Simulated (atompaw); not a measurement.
**O PAW (atompaw): all-electron and pseudo phase curves**

```
Element                 : O (Z = 8)
Generator               : atompaw 4.2.0.5
Type                    : PAW
Functional              : PBEsol
Relativity              : scalar-relativistic
Frozen core             : [He]
Valence charge          : 6
Reference configuration : 2s2 2p4
Partial waves           : 2s (bound): rc 1.95 bohr; 2s channel at 2.59 Ry: rc 0.70 bohr; 2p (bound): rc 1.95 bohr; 2p channel at -0.3 Ry: rc 1.95 bohr
Local potential         : troulliermartins scheme with l = 2 at 1 Ry, radius 1.60 bohr
Core correction         : smooth core density matched at 1.30 bohr
Augmentation charge     : besselshape compensation charge, radius 1.60 bohr; PAW radius 1.95 bohr; waves and projectors: custom polynom vanderbiltortho
```

The phase is arctan(r·u′/u) with u = r·R(r), unwrapped; energies in Ry, scanned from -4 to 5 Ry. A pole is an energy at which the radial function vanishes at the test radius. The pseudo phase is shifted by a multiple of π to meet the all-electron one at the reference energy, and phase errors are pseudo minus all-electron; the curves can meet again beyond the range given. Levels narrower than the energy grid can be missing from the lists of poles.

| channel | radius (bohr) | reference energy (Ry) | poles, all-electron | poles, pseudo | unbroken range about the reference energy with phases within 0.05 rad | phase error 1 Ry above the reference energy (rad) |
| --- | --- | --- | --- | --- | --- | --- |
| s | 1.96 | -1.75 | -1.23 | -2.01, -1.22 | above -1.9 | +0.002 |
| p | 1.96 | -0.66 | -0.07 | -0.07 | below 3.2 | +0.000 |

Note: ghost state, extra bound levels that the all-electron valence spectrum of the same l lacks: s at -27.3 eV. A true bound ghost makes a file unfit for plane-wave use.

Phases in the s channel:

```tsv
E (Ry)	all-electron	pseudo
-4.00	1.256	4.397
-3.52	1.212	4.351
-3.04	1.133	4.271
-2.56	0.943	4.077
-2.08	0.011	3.083
-1.60	-1.341	-1.341
-1.12	-1.607	-1.606
-0.64	-1.714	-1.713
-0.16	-1.786	-1.785
0.32	-1.851	-1.850
0.80	-1.923	-1.922
1.28	-2.015	-2.014
1.76	-2.151	-2.150
2.24	-2.378	-2.377
2.72	-2.789	-2.789
3.20	-3.403	-3.402
3.68	-3.913	-3.910
4.16	-4.201	-4.197
4.64	-4.362	-4.358
```

Timing: the atompaw run behind this took 2.5 s (wall time) on one thread (processor not recorded).
